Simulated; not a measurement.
Reactions of Ge2H8Si, SMILES `[GeH3][SiH2][GeH3]`.

Computed with an electronic-structure code on PBE0-D4/def2-TZVP structures; ΔE is electronic, products minus reactants. CCSD(T)/CBS is the MP2 limit (def2-TZVPP, def2-QZVPP) plus CCSD(T) − MP2 in def2-TZVPP, frozen cores. This one scheme is used for every species. DFT in def2-TZVPP. Open shells (•) are unrestricted, without spin–orbit coupling. For Ge outer-core shells are correlated without core-valence functions, which leaves a few kJ/mol of doubt a bond. Scalar relativity is left out up to krypton. Each species was taken in one conformer, which may not be the lowest.

```tsv
reaction	B2PLYP (eV)
`[GeH3][SiH2][GeH3]` + `[SiH3]S` → `S[SiH2][SiH2][GeH3]` + GeH₄	0.16
`[GeH3][SiH2][GeH3]` + `O[SiH2][SiH3]` → `O[SiH]([SiH3])[GeH3]` + `[SiH3][GeH3]`	0.06
`[GeH3][SiH2][GeH3]` + `CC[SiH3]` → `[SiH3]C[CH2][GeH3]` + `[SiH3][GeH3]`	0.43
`[GeH3][SiH2][GeH3]` + `O[Si](F)(Cl)Cl` → `F[Si](Cl)(Cl)[O][GeH3]` + `[SiH3][GeH3]`	-0.28
`[GeH3][SiH2][GeH3]` → `[SiH3][GeH3]` + `[GeH2]`	1.87
`[GeH3][SiH2][GeH3]` + `[SiH3][GeH2][SiH2][GeH2][GeH3]` → `[GeH3][SiH2][GeH2][SiH2][GeH2][GeH3]` + `[SiH3][GeH3]`	0.00
`[GeH3][SiH2][GeH3]` → `[GeH3]`• + `[SiH2][GeH3]`•	3.11
`[GeH3][SiH2][GeH3]` + `N[SiH](O)F` → `O[SiH](F)[NH][GeH3]` + `[SiH3][GeH3]`	0.13
`[GeH3][SiH2][GeH3]` + `CBS` → `CB[S][GeH3]` + `[SiH3][GeH3]`	-0.21
`[GeH3][SiH2][GeH3]` + `CSC(O)[SiH3]` → `CS[SiH2][GeH3]` + `O[CH]([SiH3])[GeH3]`	-0.46
```

(1) Give the CCSD(T)/CBS values in the same order. (An estimate is asked.)

Largest T1 diagnostic: 0.013, for `[SiH2][GeH3]`•.

## Answers

(1) The calculation gave: 0.13, 0.05, 0.41, -0.22, 2.00, -0.04, 3.35, 0.16, -0.18, -0.49 eV.

Wall times of runs on species here (3 to 20 atoms): PBE0-D4/def2-TZVPP single point (23 runs), 0.55 to 6.5 s each on 2 to 6 threads, plus one NVIDIA H100 GPU for 4 of the runs; PBE0-D4/def2-TZVP vibrational analysis (15 runs), 3 s to 2 min each on 2 to 4 threads, plus one NVIDIA H100 GPU for 2 of the runs. They ran on various AMD EPYC, Arm Neoverse and Intel Xeon processors (where recorded). Some hosts and some GPUs were shared, so the times are rough. The program was a development build.
